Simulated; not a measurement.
Pa2+, 89 electrons, occupied as [Rn] 5f2 6d1 (the NIST ground configuration).

Calculated with a radial shooting solver on a logarithmic mesh with Libxc functionals: scalar-relativistic Kohn-Sham, SCAN, spin-polarised, spherical densities, finite nucleus; open shells are filled with parallel spins first (spin-orbit coupling, left out, can overturn this in heavy ions); meta-GGA in the generalised Kohn-Sham scheme; Fermi nuclear charge, rms radius 5.6995 fm.

Energy parts (hartree):
total: -27194.0725
kinetic: 31802.3191
electron-nucleus: -68635.9381
Hartree: 10103.3983
exchange-correlation: -463.8519

Orbitals (lengths in bohr, moments of r in powers of bohr):
orbital,occ.,eigenvalue (hartree),<1/r>,<r^4>
1s down,1,-4153.598,120.2,2.079e-07
1s up,1,-4153.597,120.2,2.079e-07
2s up,1,-775.1022,28.36,0.00002858
2s down,1,-775.1016,28.36,0.00002858
2p up,3,-646.6264,23.82,0.00002575
2p down,3,-646.6258,23.82,0.00002575
3s up,1,-195.8812,10.47,0.001008
3s down,1,-195.8758,10.47,0.001007
3p up,3,-159.9547,9.187,0.001194
3p down,3,-159.9485,9.187,0.001194
3d up,5,-128.0853,8.526,0.0009241
3d down,5,-128.0798,8.526,0.0009240
4s up,1,-50.18920,4.558,0.02048
4s down,1,-50.18404,4.557,0.02048
4p up,3,-38.40075,4.027,0.02828
4p down,3,-38.39590,4.027,0.02828
4d up,5,-26.27498,3.635,0.03590
4d down,5,-26.26909,3.635,0.03589
4f up,7,-13.40437,3.286,0.04266
4f down,7,-13.39552,3.286,0.04260
5s up,1,-11.43936,2.035,0.3818
5s down,1,-11.42348,2.036,0.3811
5p up,3,-7.83693,1.762,0.6275
5p down,3,-7.81313,1.764,0.6256
5d up,5,-3.95992,1.455,1.326
5d down,5,-3.91941,1.459,1.329
6s up,1,-2.18133,0.8723,9.260
6s down,1,-2.15769,0.8628,9.599
6p up,3,-1.31635,0.6946,22.12
6p down,3,-1.29001,0.6978,21.32
5f up,2,-0.57164,0.8701,18.43
6d up,1,-0.53074,0.4555,118.7

The highest occupied level is 6d up at -14.442 eV. For comparison, the ionisation energy in NIST's Atomic Spectra Database is 18.6 eV (semi-empirical). In exact Kohn-Sham theory the highest level is minus the ionisation energy, but local and semilocal functionals leave it too shallow, through self-interaction and a potential that decays too fast; potentials with the right tail come closer.

Empty levels of this run are not shown, since the potential may be unsettled where no density lies.

Run time: the calculation behind this needed 0.27 s on one thread (processor not recorded).
